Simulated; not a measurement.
Og I, 118 electrons, occupied as [Rn] 5f14 6d10 7s2 7p5 7d1 (a chosen configuration; the ground configuration is not known).

Method: Dirac Kohn-Sham, PW91, spin-unpolarised, spherical densities, point nucleus; open shells fill j = l - 1/2 first; computed with a radial shooting solver on a logarithmic mesh with Libxc functionals.

Energy parts (eV):
| part | energy |
|---|---|
| total | -1502115.70 |
| kinetic | 2416854.40 |
| electron-nucleus | -4417332.58 |
| Hartree | 520039.89 |
| exchange-correlation | -21677.42 |

Orbitals (lengths in bohr, moments of r in powers of bohr; r(max) is where P^2 peaks):
| orbital | occ. | eigenvalue (eV) | <r^2> | <r^4> | r(max) |
|---|---|---|---|---|---|
| 1s1/2 | 2 | -224881.4 | 0.0001120 | 4.168e-08 | 0.004349 |
| 2s1/2 | 2 | -47054.43 | 0.001580 | 4.788e-06 | 0.03057 |
| 2p1/2 | 2 | -45563.72 | 0.0009977 | 2.449e-06 | 0.01907 |
| 2p3/2 | 4 | -30599.79 | 0.002155 | 9.234e-06 | 0.03247 |
| 3s1/2 | 2 | -12761.58 | 0.01069 | 0.0001777 | 0.08946 |
| 3p1/2 | 2 | -12123.69 | 0.009311 | 0.0001432 | 0.08116 |
| 3p3/2 | 4 | -8463.930 | 0.01537 | 0.0003712 | 0.1069 |
| 3d3/2 | 4 | -7631.679 | 0.01117 | 0.0002204 | 0.08038 |
| 3d5/2 | 6 | -7062.686 | 0.01266 | 0.0002757 | 0.08637 |
| 4s1/2 | 2 | -3758.518 | 0.04822 | 0.003338 | 0.1992 |
| 4p1/2 | 2 | -3460.040 | 0.04676 | 0.003215 | 0.1940 |
| 4p3/2 | 4 | -2398.139 | 0.07071 | 0.007215 | 0.2406 |
| 4d3/2 | 4 | -1988.139 | 0.06645 | 0.006692 | 0.2266 |
| 4d5/2 | 6 | -1830.536 | 0.07294 | 0.008013 | 0.2378 |
| 4f5/2 | 6 | -1294.957 | 0.06129 | 0.006274 | 0.1929 |
| 4f7/2 | 8 | -1247.797 | 0.06409 | 0.006818 | 0.1976 |
| 5s1/2 | 2 | -1042.637 | 0.1833 | 0.04653 | 0.3947 |
| 5p1/2 | 2 | -909.4473 | 0.1895 | 0.05044 | 0.3980 |
| 5p3/2 | 4 | -593.2828 | 0.2807 | 0.1102 | 0.4834 |
| 5d3/2 | 4 | -415.6726 | 0.3089 | 0.1382 | 0.4951 |
| 5d5/2 | 6 | -373.6177 | 0.3386 | 0.1659 | 0.5175 |
| 6s1/2 | 2 | -226.5831 | 0.7103 | 0.6968 | 0.7640 |
| 6p1/2 | 2 | -175.7291 | 0.7934 | 0.8832 | 0.7965 |
| 5f5/2 | 6 | -160.4283 | 0.4242 | 0.2859 | 0.5419 |
| 5f7/2 | 8 | -150.6557 | 0.4440 | 0.3136 | 0.5534 |
| 6p3/2 | 4 | -100.1266 | 1.245 | 2.195 | 0.9837 |
| 6d3/2 | 4 | -42.7829 | 1.802 | 4.941 | 1.119 |
| 6d5/2 | 6 | -35.8395 | 2.042 | 6.416 | 1.181 |
| 7s1/2 | 2 | -31.4634 | 3.527 | 18.00 | 1.609 |
| 7p1/2 | 2 | -18.2359 | 4.746 | 34.12 | 1.798 |
| 7p3/2 | 3 | -8.3438 | 9.084 | 130.3 | 2.406 |
| 7d3/2 | 1 | -0.6443 | 68.07 | 9784 | 4.834 |
| 7d5/2 | 0 | -0.5408 | 85.84 | 14880 | 6.040 |

The highest occupied level is 7d3/2 at -0.644 eV. The density falls to 0.001 e/bohr^3 at r = 4.86 bohr.

Run on one thread of a shared host, so times are rough (Arm Neoverse N1): 0.36 s of CPU time, 0.36 s wall, 16 iterations on 2728 mesh points.
